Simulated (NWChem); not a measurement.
Ionisation of C$_{2}$H$_{5}$FO$_{2}$Si

```xyz
11

O      3.3447     0.2156     0.0471
C      2.2323     0.2856     0.4964
C      0.9819    -0.0230    -0.3133
O     -0.1545     0.0978     0.5093
Si    -1.6864    -0.4406     0.1922
F     -2.3478     0.4366    -1.0042
H      2.0185     0.5904     1.5553
H      0.9450     0.6826    -1.1655
H      1.0907    -1.0396    -0.7407
H     -2.4667    -0.2286     1.4281
H     -1.6534    -1.8489    -0.2797
```
Charge 0, spin multiplicity 1.

Everything below was run with NWChem. All single points use one geometry, from B3LYP/def2-SVP, with no frequency check, so it may be a saddle point. It is one conformer; others weren't searched.

Basis set: def2-SVP. −ε marks an orbital energy of the parent.

B3LYP has NWChem's definition, with VWN1-RPA local correlation. The structure started from a generated list of species.

### Question
One of these methods gave a first vertical ionisation energy of 11.79 eV. Which?
A. −ε(HOMO) of HF
B. −ε(HOMO) of LDA (SVWN5)
C. −ε(HOMO) of PBE0
D. −ε(HOMO) of B3LYP

### Answer
A, −ε(HOMO) of HF. The others give 6.10 (−ε(HOMO) of LDA (SVWN5)), 7.37 (−ε(HOMO) of B3LYP), 7.65 (−ε(HOMO) of PBE0).
